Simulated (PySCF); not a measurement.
# Core levels of SMILES CC[Te][Te]CC, C4H10Te2

Molfile (atoms numbered from 1):
```
C4H10Te2
     RDKit          3D

 16 15  0  0  0  0  0  0  0  0999 V2000
    2.1524   -0.6266   -0.1350 C   0  0  0  0  0  0  0  0  0  0  0  0
    2.4271    0.8409    0.0987 C   0  0  0  0  0  0  0  0  0  0  0  0
    0.6472    2.1030    0.1151 Te  0  0  0  0  0  2  0  0  0  0  0  0
   -0.7154    0.8498    2.0805 Te  0  0  0  0  0  2  0  0  0  0  0  0
   -1.7864   -0.5944    0.8434 C   0  0  0  0  0  0  0  0  0  0  0  0
   -2.7302    0.0275   -0.1599 C   0  0  0  0  0  0  0  0  0  0  0  0
    3.0930   -1.2021   -0.1235 H   0  0  0  0  0  0  0  0  0  0  0  0
    1.5068   -1.0368    0.6578 H   0  0  0  0  0  0  0  0  0  0  0  0
    1.6585   -0.7993   -1.1031 H   0  0  0  0  0  0  0  0  0  0  0  0
    3.0359    1.2834   -0.7062 H   0  0  0  0  0  0  0  0  0  0  0  0
    2.9443    1.0214    1.0511 H   0  0  0  0  0  0  0  0  0  0  0  0
   -2.3133   -1.2191    1.5829 H   0  0  0  0  0  0  0  0  0  0  0  0
   -1.0184   -1.2165    0.3644 H   0  0  0  0  0  0  0  0  0  0  0  0
   -3.5058    0.6330    0.3325 H   0  0  0  0  0  0  0  0  0  0  0  0
   -2.1859    0.6791   -0.8613 H   0  0  0  0  0  0  0  0  0  0  0  0
   -3.2319   -0.7557   -0.7528 H   0  0  0  0  0  0  0  0  0  0  0  0
  1  2  1  0
  2  3  1  0
  3  4  1  0
  4  5  1  0
  5  6  1  0
  1  7  1  0
  1  8  1  0
  1  9  1  0
  2 10  1  0
  2 11  1  0
  5 12  1  0
  5 13  1  0
  6 14  1  0
  6 15  1  0
  6 16  1  0
M  END
```

Calculated values (PySCF 2.14.0): core levels, PBE/pcJ-1 (dyall-v2z on Te), gas phase, Gaussian nuclear model, structure from PBE0-D3(BJ)/def2-SVP.

Spinor energies are not binding energies: they lack relaxation and carry the functional's self-interaction error, while the splittings of deep shells compare well with spectra.

Question: List the spinor energies −ε of Te3 between 25 eV and 9 keV with their spin–orbit splittings (spin–orbit X2C-1e with SNSO screening).

Answer: 
```json
{"shell": "2s", "−ε (eV)": "4839.9", "splitting (eV)": ""}
{"shell": "2p1/2", "−ε (eV)": "4533.7", "splitting (eV)": "272.83"}
{"shell": "2p3/2", "−ε (eV)": "4260.8", "splitting (eV)": ""}
{"shell": "3s", "−ε (eV)": "962.7", "splitting (eV)": ""}
{"shell": "3p1/2", "−ε (eV)": "837.1", "splitting (eV)": "51.03"}
{"shell": "3p3/2", "−ε (eV)": "786.0", "splitting (eV)": ""}
{"shell": "3d3/2", "−ε (eV)": "564.7", "splitting (eV)": "10.52"}
{"shell": "3d5/2", "−ε (eV)": "554.2", "splitting (eV)": ""}
{"shell": "4s", "−ε (eV)": "163.29", "splitting (eV)": ""}
{"shell": "4p1/2", "−ε (eV)": "120.14", "splitting (eV)": "9.71"}
{"shell": "4p3/2", "−ε (eV)": "110.44", "splitting (eV)": ""}
{"shell": "4d3/2", "−ε (eV)": "41.71", "splitting (eV)": "1.47"}
{"shell": "4d5/2", "−ε (eV)": "40.24", "splitting (eV)": ""}
```

Question: What binding energies does ΔSCF with one localised hole give?

Answer: 
```
atom   line  binding energy (eV)  −ε less binding energy (eV)  partner line (eV)
 Te3  3d5/2               575.41                       -21.22       3d3/2 585.93
 Te3  4d5/2                46.53                        -6.29        4d3/2 48.00
```

−ε falls short of the binding energy where the functional's self-interaction lifts the orbital by more than relaxation lowers the ion. The partner line adds the orbital splitting. Absolute values are off by a few eV, shifts between compounds are better.

Time and hardware: the PySCF run behind this (16 atoms in its input) took 4.4 min of wall time on one thread of Arm Neoverse V1, with a peak memory of 2.4 GiB. The host was shared with other jobs.
